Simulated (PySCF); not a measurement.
C₆H₅CuO, charge +1, doublet (typed; the unrestricted solution is spin-contaminated), at the geometry of the source list (the multiplicity is a formal guess); CAMB3LYP/STO-3G in PySCF.

PySCF was given this input:
```python
from pyscf import gto, scf, dft

mol = gto.Mole()
mol.atom = '''
    Cu    0.52210000    0.22760000    0.87150000
    C    -1.36000000   -0.37300000    0.03070000
    C    -0.37400000   -1.32420000   -0.31370000
    C     0.61420000   -0.67010000   -1.08020000
    C     0.23970000    0.68570000   -1.21030000
    C    -0.97990000    0.86930000   -0.52410000
    H    -2.27850000   -0.57650000    0.55420000
    H    -0.41180000   -2.37850000   -0.09940000
    H     1.46170000   -1.13940000   -1.54970000
    H     0.75220000    1.42950000   -1.79600000
    H    -1.55940000    1.77620000   -0.49780000
    O     1.97340000    0.86150000    3.28510000
    C     1.40040000    0.61180000    2.32980000
'''
mol.basis = 'sto-3g'
mol.charge = 1
mol.spin = 1
mol.verbose = 4
mol.build()

mf = dft.UKS(mol)
mf.xc = 'camb3lyp'
mf.kernel()
```

It wrote (shortened):

```
PySCF version 2.14.0

[INPUT] verbose = 4
[INPUT] num. atoms = 13
[INPUT] num. electrons = 77
[INPUT] charge = 1
[INPUT] spin (= nelec alpha-beta = 2S) = 1
[INPUT] symmetry False subgroup None
[INPUT] Mole.unit = angstrom
[INPUT] Symbol           X                Y                Z      unit          X                Y                Z       unit  Magmom
[INPUT]  1 Cu     0.522100000000   0.227600000000   0.871500000000 AA    0.986626009635   0.430101665951   1.646896317558 Bohr   0.0
[INPUT]  2 C     -1.360000000000  -0.373000000000   0.030700000000 AA   -2.570027529408  -0.704867844463   0.058014592024 Bohr   0.0
[INPUT]  3 C     -0.374000000000  -1.324200000000  -0.313700000000 AA   -0.706757570587  -2.502375334149  -0.592807085276 Bohr   0.0
[INPUT]  4 C      0.614200000000  -0.670100000000  -1.080200000000 AA    1.160669785708  -1.266305476071  -2.041282159755 Bohr   0.0
[INPUT]  5 C      0.239700000000   0.685700000000  -1.210300000000 AA    0.452967352058   1.295785203614  -2.287135528561 Bohr   0.0
[INPUT]  6 C     -0.979900000000   0.869300000000  -0.524100000000 AA   -1.851742629461   1.642738920084  -0.990405461885 Bohr   0.0
[INPUT]  7 H     -2.278500000000  -0.576500000000   0.554200000000 AA   -4.305740974821  -1.089427110812   1.047286218234 Bohr   0.0
[INPUT]  8 H     -0.411800000000  -2.378500000000  -0.099400000000 AA   -0.778189218096  -4.494713587278  -0.187838776782 Bohr   0.0
[INPUT]  9 H      1.461700000000  -1.139400000000  -1.549700000000 AA    2.762212676277  -2.153153946329  -2.928508575238 Bohr   0.0
[INPUT] 10 H      0.752200000000   1.429500000000  -1.796000000000 AA    1.421451990898   2.701363495066  -3.393948119719 Bohr   0.0
[INPUT] 11 H     -1.559400000000   1.776200000000  -0.497800000000 AA   -2.946838918647   3.356531542452  -0.940705664808 Bohr   0.0
[INPUT] 12 O      1.973400000000   0.861500000000   3.285100000000 AA    3.729185534217   1.627999056313   6.207939291809 Bohr   0.0
[INPUT] 13 C      1.400400000000   0.611800000000   2.329800000000 AA    2.646372464841   1.156134443009   4.402683925012 Bohr   0.0

nuclear repulsion = 566.937087577264
number of shells = 34
number of NR pGTOs = 174
number of NR cGTOs = 58
basis = sto-3g
ecp = {}

******** <class 'pyscf.dft.uks.UKS'> ********
method = UKS
initial guess = minao
damping factor = 0
level_shift factor = 0
DIIS = <class 'pyscf.scf.diis.CDIIS'>
diis_start_cycle = 1
diis_space = 8
diis_damp = 0
SCF conv_tol = 1e-09
SCF conv_tol_grad = None
SCF max_cycles = 50
direct_scf = True
direct_scf_tol = 1e-13
number electrons alpha = 39  beta = 38
XC library pyscf.dft.libxc version 7.1.2
    S. Lehtola, C. Steigemann, M. J. T. Oliveira, and M. A. L. Marques,  SoftwareX 7, 1–5 (2018)
XC functionals = camb3lyp
    T. Yanai, D. P. Tew, and N. C. Handy,  Chem. Phys. Lett. 393, 51 (2004)
radial grids:
    Treutler-Ahlrichs [JCP 102, 346 (1995); DOI:10.1063/1.469408] (M4) radial grids

becke partition: Becke, JCP 88, 2547 (1988); DOI:10.1063/1.454033
pruning grids: <function nwchem_prune>
grids dens level: 3
symmetrized grids: False
atomic radii adjust function: <function treutler_atomic_radii_adjust>
small_rho_cutoff = 0
Set gradient conv threshold to 3.16228e-05
tot grids = 168472
init E= -1924.13191644584

cycle= 1 E= -1899.66415989988  delta_E= 24.5  |g|= 4.84  |ddm|= 5.88
cycle= 2 E= -1907.26532694283  delta_E= -7.6  |g|= 2.52  |ddm|= 7.77
cycle= 3 E= -1892.26455544067  delta_E=   15  |g|= 4.76  |ddm|= 10.3
cycle= 4 E= -1897.86927029194  delta_E= -5.6  |g|= 5.53  |ddm|= 1.81
cycle= 5 E= -1920.48702826142  delta_E= -22.6  |g|= 1.71  |ddm|= 6.17
cycle= 6 E= -1903.92352459767  delta_E= 16.6  |g|=  5.4  |ddm|= 5.71
cycle= 7 E= -1905.20222706838  delta_E= -1.28  |g|= 5.51  |ddm|= 0.361
cycle= 8 E= -1905.09809139448  delta_E= 0.104  |g|=  5.5  |ddm|= 0.0262
cycle= 9 E= -1909.24398553608  delta_E= -4.15  |g|= 5.55  |ddm|= 0.841

cycle= 10 E= -1919.17167833347  delta_E= -9.93  |g|= 3.88  |ddm|= 1.96
cycle= 11 E= -1902.08360947055  delta_E= 17.1  |g|= 4.39  |ddm|= 5.42
cycle= 12 E= -1920.04128533583  delta_E=  -18  |g|=  2.3  |ddm|= 4.86
cycle= 13 E= -1924.17584268588  delta_E= -4.13  |g|= 0.468  |ddm|= 2.47
cycle= 14 E= -1924.26272340117  delta_E= -0.0869  |g|= 0.268  |ddm|= 0.545
cycle= 15 E= -1924.29837681708  delta_E= -0.0357  |g|= 0.0999  |ddm|= 0.365
cycle= 16 E= -1924.30799046037  delta_E= -0.00961  |g|= 0.0335  |ddm|= 0.196
cycle= 17 E= -1924.31165462677  delta_E= -0.00366  |g|= 0.0268  |ddm|= 0.108
cycle= 18 E= -1924.31580356654  delta_E= -0.00415  |g|= 0.0349  |ddm|= 0.138
cycle= 19 E= -1924.31809026164  delta_E= -0.00229  |g|= 0.0326  |ddm|= 0.0666
cycle= 20 E= -1924.31438231124  delta_E= 0.00371  |g|= 0.035  |ddm|= 0.112
cycle= 21 E= -1924.29616209883  delta_E= 0.0182  |g|= 0.0883  |ddm|= 0.606
cycle= 22 E= -1924.30137578525  delta_E= -0.00521  |g|= 0.065  |ddm|= 0.182
cycle= 23 E= -1924.30224658038  delta_E= -0.000871  |g|= 0.0597  |ddm|= 0.0561
cycle= 24 E= -1924.30473901658  delta_E= -0.00249  |g|= 0.0629  |ddm|= 0.151
cycle= 25 E= -1924.30370432428  delta_E= 0.00103  |g|= 0.056  |ddm|= 0.157
cycle= 26 E= -1924.30075290074  delta_E= 0.00295  |g|= 0.0626  |ddm|= 0.313
cycle= 27 E= -1924.29874321399  delta_E= 0.00201  |g|= 0.0739  |ddm|= 0.108
cycle= 28 E= -1924.29610732527  delta_E= 0.00264  |g|= 0.088  |ddm|= 0.0955
cycle= 29 E= -1924.29885610872  delta_E= -0.00275  |g|= 0.0771  |ddm|= 0.112
cycle= 30 E= -1924.29254403595  delta_E= 0.00631  |g|= 0.0993  |ddm|= 0.23
cycle= 31 E= -1924.29329972341  delta_E= -0.000756  |g|= 0.0972  |ddm|= 0.0566
cycle= 32 E= -1924.29318691996  delta_E= 0.000113  |g|= 0.0977  |ddm|= 0.194
cycle= 33 E= -1924.31447919126  delta_E= -0.0213  |g|= 0.0289  |ddm|= 0.891
cycle= 34 E= -1924.31478823651  delta_E= -0.000309  |g|= 0.0513  |ddm|= 0.114
cycle= 35 E= -1924.30523941065  delta_E= 0.00955  |g|= 0.059  |ddm|= 0.487
cycle= 36 E= -1924.29542059195  delta_E= 0.00982  |g|= 0.103  |ddm|= 0.374
cycle= 37 E= -1924.29681005312  delta_E= -0.00139  |g|= 0.0901  |ddm|= 0.0617
cycle= 38 E= -1924.30014436592  delta_E= -0.00333  |g|= 0.0494  |ddm|= 0.236
cycle= 39 E= -1924.29562057022  delta_E= 0.00452  |g|= 0.0632  |ddm|= 0.248
cycle= 40 E= -1924.29599923921  delta_E= -0.000379  |g|= 0.0504  |ddm|= 0.113
cycle= 41 E= -1924.29736412621  delta_E= -0.00136  |g|= 0.0308  |ddm|= 0.149
cycle= 42 E= -1924.29860182154  delta_E= -0.00124  |g|= 0.0146  |ddm|= 0.254
cycle= 43 E= -1924.29917827607  delta_E= -0.000576  |g|= 0.00701  |ddm|= 0.148
cycle= 44 E= -1924.29921949934  delta_E= -4.12e-05  |g|= 0.00464  |ddm|= 0.0168
cycle= 45 E= -1924.29956181183  delta_E= -0.000342  |g|= 0.00556  |ddm|= 0.086
cycle= 46 E= -1924.29998354794  delta_E= -0.000422  |g|= 0.0112  |ddm|= 0.0971
cycle= 47 E= -1924.29976541558  delta_E= 0.000218  |g|= 0.00992  |ddm|= 0.0614
cycle= 48 E= -1924.29963976971  delta_E= 0.000126  |g|= 0.00913  |ddm|= 0.0438
cycle= 49 E= -1924.29953332372  delta_E= 0.000106  |g|= 0.00894  |ddm|= 0.0454
cycle= 50 E= -1924.29938684879  delta_E= 0.000146  |g|= 0.00805  |ddm|= 0.0497
SCF not converged.
SCF energy = -1924.29938684879 after 50 cycles  <S^2> = 0.92768538  2S+1 = 2.1704243
```

Convergence was not reached.
